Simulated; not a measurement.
The rhenium ion Re+, configuration [Xe] 4f14 5d5 6s1. All-electron calculation, scalar-relativistic Kohn-Sham, PBE, spin-polarised, spherical densities, finite nucleus; open shells are filled with parallel spins first (spin-orbit coupling, left out, can overturn this in heavy ions); Fermi nuclear charge, rms radius 5.3698 fm. Program: a radial shooting solver on a logarithmic mesh with Libxc functionals.

Local quantities along the radius. ELF = 1/(1 + alpha^2) is the electron localisation function; alpha = (tau - tau_W)/tau_unif compares the Pauli kinetic energy density with that of the uniform gas (summed over spins); -r V(r) is the screened charge that the Kohn-Sham potential of spin up presents (atomic units); 4 pi r^2 rho is in e/bohr; r v_xc is r times the local exchange-correlation potential of spin up (hartree bohr). tau is taken from the large components.

r (bohr)    ELF    alpha  -r V(r)  4 pi r^2 rho   r v_xc
0.001981  0.999  0.02877    74.11         22.14  -0.1897
0.002324  0.999  0.03126    73.95         27.48  -0.2082
0.002706  0.999  0.03432    73.76         33.45  -0.2281
0.003176  0.999  0.03854    73.54         40.72  -0.2512
0.003697  0.998  0.04385    73.30         48.53  -0.2752
0.004338  0.997  0.05139    73.00         57.56  -0.3025
0.00505   0.996  0.06122    72.67         66.68  -0.3300
0.00588   0.994  0.07491    72.29         75.91  -0.3585
0.0069    0.991  0.09569    71.83         85.18  -0.3890
0.008032  0.985   0.1249    71.33         92.87  -0.4175
0.009426  0.971   0.1718    70.73         98.99  -0.4460
0.01097   0.945   0.2414    70.08         102.3  -0.4704
0.01288   0.887   0.3577    69.30         102.7  -0.4922
0.01499   0.780   0.5306    68.46         100.5  -0.5089
0.01759   0.611   0.7976    67.47         96.38  -0.5224
0.02048   0.448    1.110    66.40         92.61  -0.5327
0.02403   0.346    1.374    65.13         91.24  -0.5456
0.02798   0.338    1.398    63.80         94.49  -0.5733
0.03283   0.421    1.173    62.26         103.6  -0.6339
0.03822   0.556   0.8938    60.65         116.4  -0.7125
0.0445    0.678   0.6891    58.87         129.3  -0.7905
0.05222   0.740   0.5931    56.81         137.8  -0.8556
0.06079   0.722   0.6205    54.66         137.0  -0.8930
0.07134   0.610   0.8002    52.21         127.0  -0.9044
0.08305   0.445    1.118    49.71         114.4  -0.8974
0.09746   0.346    1.375    46.90         106.8  -0.9029
0.1135    0.400    1.225    44.11         110.3  -0.9755
0.1332    0.570   0.8680    41.06         121.2   -1.104
0.155     0.698   0.6571    38.05         127.2   -1.201
0.1819    0.712   0.6366    34.77         118.0   -1.232
0.2118    0.572   0.8657    31.60         96.17   -1.186
0.2465    0.337    1.403    28.38         74.47   -1.100
0.2893    0.279    1.608    25.03         65.76   -1.093
0.3368    0.460    1.084    21.97         71.30   -1.261
0.3952    0.665   0.7105    18.81         78.52   -1.410
0.4601    0.714   0.6326    15.97         74.97   -1.466
0.54      0.645   0.7425    13.28         59.67   -1.417
0.6286    0.490    1.020    11.06         42.24   -1.306
0.7377    0.352    1.358    9.066         28.63   -1.196
0.8588    0.358    1.338    7.504         21.53   -1.169
1.008     0.492    1.015    6.159         17.35   -1.211
1.173     0.603   0.8122    5.090         13.93   -1.233
1.377     0.613   0.7951    4.164         10.17   -1.210
1.603     0.551   0.9030    3.467         6.963   -1.157
1.866     0.482    1.037    2.934         4.565   -1.092
2.19      0.447    1.112    2.518         2.890   -1.022
2.549     0.438    1.132    2.217         1.839  -0.9406
2.991     0.416    1.185    1.950         1.070  -0.8161
3.482     0.354    1.352    1.734        0.5703  -0.6754
4.087     0.245    1.758    1.584        0.2502  -0.5628
4.758     0.130    2.588    1.514       0.09490  -0.5079
5.583     0.045    4.628    1.435       0.02681  -0.4332
6.5       0.010    9.816    1.311      0.006060  -0.3105
7.627     0.001    27.63    1.180     0.0008890  -0.1800

On this mesh the ELF has minima near r = 0.028, 0.097, 0.29, 0.74 bohr, which separate the shells, and maxima near 0.052 (0.74), 0.18 (0.71), 0.46 (0.71), 1.4 (0.61).

Run time: the calculation behind this needed 0.42 s of wall time on one thread (processor not recorded).
